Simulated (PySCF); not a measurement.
An unknown shows these calculated signals:

¹H NMR (400 MHz, computed): δ 3.45 (s, 3H), 3.33 (t, J = 8.4 Hz, 2H), 2.10 (qt, J = 10.2, 8.4 Hz, 2H).

¹³C{¹H} NMR (computed): δ 130.7 (C, q, J = 341.1 Hz), 69.3 (CH2, q, J = 2.9 Hz), 60.5 (CH3), 37.4 (CH2, q, J = 30.2 Hz).

How the numbers were obtained: structure optimised with PBE0-D3(BJ)/def2-SVP, shielding tensors at KT2/pcSseg-1 (GIAO), J couplings at B3LYP/pcJ-1 (spin–dipole term only in couplings to heteroatoms), in PySCF 2.14.0 with density-fitted response routines (no solvent, one averaged value for each set of equivalent atoms, one conformer, relativity neglected).

Referencing at the same level of theory: ¹H (σref 31.18) and ¹³C (σref 183.22) against TMS.

Q: Which of these does the molecule contain: an S-methyl group, a CF3 group, an ester, a Si–CH3 group, a methoxy group?

A: 
- An S-methyl group: no.
- A CF3 group: yes (δC 130.7).
- An ester: no.
- A Si–CH3 group: no.
- A methoxy group: yes (δC 60.5; δH 3.45 (s)).

The data belong to SMILES COCCC(F)(F)F, C$_{4}$H$_{7}$F$_{3}$O; they needn't prove each group on their own.

Carbon signals by region: 1 in the sp2 and nitrile region (100–160 ppm), 2 at 50–100 ppm, 1 below 50 ppm.

C–F couplings over four or more bonds (about 3 Hz to the para carbon of a fluoroarene) are left out. Common functionals overestimate the size of one-bond C–F couplings by tens of Hz; these are unscaled. Splittings below 1 Hz are ignored in the labels, and close J values are merged. Unscaled 3J(H,H) at this level run about 10 % above measured values. Shifts are as computed. Against solution values, carbons near 30 ppm lie about +2 ppm off and those near 130 ppm about -5 ppm. Of 1211 compounds with measured shifts, 218 miss one by over three times the rms of a fit or turn the order of signals round; such compounds aren't used in these exercises. Chain 3J(H,H) values assume equally populated staggered rotamers: (2 J gauche + J anti)/3.

Wall-clock times with 15 atoms in the input: KT2/pcSseg-1 NMR shielding, 45 s; B3LYP/pcJ-1 indirect spin-spin coupling, 2.2 min. They ran on one thread (processor not recorded). Each time covers all that its run computed.
